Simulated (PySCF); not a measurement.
A series of related compounds: SMILES C#C[P@]1(=[Se])C(C)=C1C=C, C7H7PSe; SMILES C=CC1=C(C)[P@@]1(=[Se])CC#N, C7H8NPSe; SMILES [P@]1(C#C)(=[Se])C=C1C=C, C6H5PSe; SMILES C#CP1(=[Se])C(C=C)=C1C=C, C8H7PSe.

PySCF calculation with NMR shieldings at PBE0/pcSseg-1/GIAO and coordinates at the PBE0-D3(BJ)/def2-SVP level; no relativistic terms, isolated molecule, one conformer, one averaged value for each set of equivalent atoms.

Scale: ⁷⁷Se (σref 1769.71) against Me2Se; H3PO4 for ³¹P (σref 310.13) (reference shieldings calculated alike).

(1) How does the ⁷⁷Se shift change along the series?

(2) How does the ³¹P shift change along the series?

Answers

(1) 
```json
{"compound": "C#C[P@]1(=[Se])C(C)=C1C=C", "change": "base", "δ (ppm)": "-401", "HOMO–LUMO gap (eV)": "4.32"}
{"compound": "C=CC1=C(C)[P@@]1(=[Se])CC#N", "change": "ethynyl replaced by CH2CN", "δ (ppm)": "-376", "HOMO–LUMO gap (eV)": "4.48"}
{"compound": "C#C[P@@]1(=[Se])C=C1C=C", "change": "CH3 replaced by H", "δ (ppm)": "-365", "HOMO–LUMO gap (eV)": "4.20"}
{"compound": "C#CP1(=[Se])C(C=C)=C1C=C", "change": "CH3 replaced by vinyl", "δ (ppm)": "-402", "HOMO–LUMO gap (eV)": "3.83"}
```

(2) 
```json
{"compound": "C#C[P@]1(=[Se])C(C)=C1C=C", "change": "base", "δ (ppm)": "-136.7", "HOMO–LUMO gap (eV)": "4.32"}
{"compound": "C=CC1=C(C)[P@@]1(=[Se])CC#N", "change": "ethynyl replaced by CH2CN", "δ (ppm)": "-105.1", "HOMO–LUMO gap (eV)": "4.48"}
{"compound": "C#C[P@@]1(=[Se])C=C1C=C", "change": "CH3 replaced by H", "δ (ppm)": "-138.6", "HOMO–LUMO gap (eV)": "4.20"}
{"compound": "C#CP1(=[Se])C(C=C)=C1C=C", "change": "CH3 replaced by vinyl", "δ (ppm)": "-141.8", "HOMO–LUMO gap (eV)": "3.83"}
```

Relativistic effects, spin–orbit coupling among them, are left out; they matter for Se and for the light atoms bonded to it.

Run times: 4 timed runs behind this (PBE0/pcSseg-1 NMR shielding; inputs of 13 to 18 atoms) took 39 to 79 s of wall time each, on one thread of various Arm Neoverse and Intel Xeon processors. The hosts were shared with other jobs.
